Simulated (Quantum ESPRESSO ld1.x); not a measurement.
One sound ld1.x (Quantum ESPRESSO 7.5) input for neutral selenium gives E = -2426.8267 hartree in 24 iterations:

```
 &input
    zed=34.0,
    iswitch=1,
    rel=1,
    lsd=1,
    dft='SLA-VWN',
    config='[Ar] 3d10 4s2 4p4',
    prefix='ld1',
    max_out_wfc=37,
    file_charge='ld1.rho',
 /
```

Changed or added lines, one case at a time, and what came of them:

- config='[Ar] 3d10 4s2 4p4 5d-1': harmless. A negative occupation marks a state as unused; the result equals that of the sound run.
- xmin=-20.0: refused. The program stops in do_mesh with "ndmx is too small": a lower xmin needs more points.
- rmax=5000.0: harmless. The energy moves by less than 1e-5 hartree against the default mesh (-2426.8267 hartree).
- rel=3: refused. The program stops in ld1_readin with "wrong rel": rel takes 0, 1 or 2.
- dft='B3LYP' (without lsd): silently wrong. The run ends normally but computes no exact exchange: ld1.x 7.5 accepts the name and uses a semilocal functional in its place (index line 7 12 9 7 0 0 0). The numbers are not those of the hybrid.
- beta=0.95: harmless. The Broyden-type mixing copes: 12 iterations against 24, same energy.
- config='[Ar] 3d10 4s2 4p4 5p2': spurious. The string holds 36 electrons for Z = 34, so the species has charge -2 and is not the one meant. The equations of the added shell fail (the log warns of at least one error in the KS equations), so the printed solution is spurious even though the residual is small.
